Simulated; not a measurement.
The seaborgium ion Sg+, 105 electrons, occupied as [Rn] 5f14 6d3 7s2. Method: scalar-relativistic Kohn-Sham, TASK exchange with Perdew-Wang LDA correlation, spin-polarised, spherical densities, finite nucleus; open shells are filled with parallel spins first (spin-orbit coupling, left out, can overturn this in heavy ions); meta-GGA in the generalised Kohn-Sham scheme; Fermi nuclear charge, rms radius 5.97 fm (estimated from 0.836 A^(1/3) + 0.57 fm); computed with a radial shooting solver on a logarithmic mesh with Libxc functionals.

Normalised radial functions P(r) = r R(r), r in bohr:

```
   r/bohr * 6p up, o 7s down (the largest magnitude, 1.01, reaches the edge; | marks zero, & curves that meet)
 0.002029                             *o
 0.002381                             *o
 0.002794                             |*o
 0.003279                             |*o
 0.003848                             |*o
 0.004515                             |*o
 0.005341                             |&
 0.006268                             |o*
 0.007356                             |o*
 0.008632                             |o *
  0.01013                             o  *
  0.01189                             o   *
  0.01406                            o|   *
   0.0165                            o|    *
  0.01937                           o |    *
  0.02273                           o |    *
  0.02667                           o |    *
  0.03155                           o |    *
  0.03702                           o |   *
  0.04344                            o| *
  0.05098                            *o
  0.05983                          *  |o
  0.07021                       *     |  o
  0.08305                      *      |  o
  0.09746                      *      |  o
   0.1144                        *    |o
   0.1342                            &|
   0.1575                          o  |   *
   0.1848                         o   |       *
   0.2187                         o   |         *
   0.2566                           o |       *
   0.3011                             | &
   0.3534                       *     |    o
   0.4147                *            |     o
   0.4905              *              |   o
   0.5756                   *         o
   0.6755                        o   *|
   0.7927                     o       |          *
   0.9303                    o        |                   *
    1.092                       o     |                         *
    1.291                             o                          *
    1.515                             |      o                *
    1.778                             |           o     *
    2.087                             |           *   o
    2.449                             |       *         o
    2.874                             |   *             o
      3.4                             | *            o
     3.99                             |*         o
    4.682                             *      o
    5.494                             *   o
    6.448                             * o
    7.566                             *o
    8.951                             &
     10.5                             &
    12.33                             &
```

6p up: eigenvalue -52.723 eV, 4 radial nodes at r = 0.0490, 0.139, 0.313, 0.684 bohr, <r> = 1.38 bohr, 90 % of the charge inside 1.99 bohr. 7s down: eigenvalue -13.104 eV, 6 radial nodes at r = 0.0116, 0.0496, 0.129, 0.278, 0.573, 1.28 bohr, <r> = 2.92 bohr, 90 % of the charge inside 4.25 bohr.

Run time: the run behind this took 0.39 s of wall time on one thread of Arm Neoverse V2. The host was shared with other jobs.
